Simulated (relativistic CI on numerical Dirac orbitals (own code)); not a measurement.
Computed by Dirac-Coulomb-Breit CI, KLI orbitals optimised for each configuration, model QED, unscaled Slater integrals (own radial code, finite nucleus).

CI space (outside the closed core [Ne]): 3s²3p⁶3d⁸, 3s²3p⁵3d⁹, 3s²3p⁴3d¹⁰, 3s3p⁶3d⁹, 3p⁶3d¹⁰, 3s3p⁵3d¹⁰, 3s²3p⁶3d⁷4s, 3s²3p⁶3d⁷4p, 3s²3p⁴3d⁹4s, 3s²3p⁶3d⁷4d, 3s²3p⁵3d⁸4s, 3s²3p⁴3d⁹4p, 3s²3p⁶3d⁷4f, 3s²3p⁴3d⁹4d, 3s²3p⁵3d⁸4p, 3s²3p⁶3d⁶4s², 3s3p⁵3d⁹4s, 3s²3p⁵3d⁸4d, 3s²3p⁶3d⁶4s4p, 3s3p⁵3d⁹4p, 3s²3p⁵3d⁸4f, 3s3p⁶3d⁸4s, 3s²3p⁶3d⁷5s, 3s²3p⁶3d⁶4s4d, 3s²3p⁶3d⁶4p², 3s3p⁵3d⁹4d, 3s²3p⁵3d⁷4s², 3s²3p⁶3d⁷5p, 3p⁶3d⁹4s, 3s²3p⁶3d⁶4p4d, 3s²3p⁶3d⁷5d, 3s3p⁶3d⁸4p, 3s²3p⁵3d⁷4s4p, 3s²3p⁶3d⁷5f, 3s²3p⁶3d⁷5g, 3p⁶3d⁹4p. Levels of other configurations are missing.

At this charge energies of transitions that change n are usually good to better than 1 %, and those within a shell (Δn = 0) to a few per cent.

Outline of the computed level scheme of Bk LXXII. Lowest level of each configuration: 3s²3p⁶3d⁸ ³F4 at 0.00 eV; 3s²3p⁵3d⁹ ³F°4 at 768.70 eV; 3s²3p⁴3d¹⁰ ³P2 at 1582.43 eV; 3s3p⁶3d⁹ ³D3 at 2399.06 eV; 3s²3p⁶3d⁷4s ⁵F5 at 3150.59 eV; 3s3p⁵3d¹⁰ ³P°2 at 3171.27 eV; 3s²3p⁶3d⁷4p ³F°4 at 3305.37 eV.

Some strong electric-dipole decays among the lowest 45 levels: 3s²3p⁴3d¹⁰ ¹D2 → 3s²3p⁵3d⁹ ³F°3 (4.9e+13 s⁻¹); 3s3p⁵3d¹⁰ ¹P°1 → 3s²3p⁴3d¹⁰ ³P2 (4.5e+13 s⁻¹); 3s²3p⁵3d⁹ ³D°1 → 3s²3p⁶3d⁸ ³F2 (4.3e+13 s⁻¹); 3s²3p⁵3d⁹ ³F°3 → 3s²3p⁶3d⁸ ¹G4 (3.5e+13 s⁻¹); 3s3p⁶3d⁹ ³D3 → 3s²3p⁵3d⁹ ³F°4 (3.4e+13 s⁻¹); 3s3p⁵3d¹⁰ ³P°2 → 3s²3p⁴3d¹⁰ ³P2 (2.7e+13 s⁻¹); 3s3p⁶3d⁹ ³D2 → 3s²3p⁵3d⁹ ³F°3 (2.6e+13 s⁻¹); 3s²3p⁵3d⁹ ³F°2 → 3s²3p⁶3d⁸ ³F2 (2.4e+13 s⁻¹).

LS names give the leading component of a level, which can be under half, so a name can repeat, a term be missing and a line seem to break the LS rules.

Time and hardware: the calculation behind this took 15 s of wall time on one thread (processor not recorded).
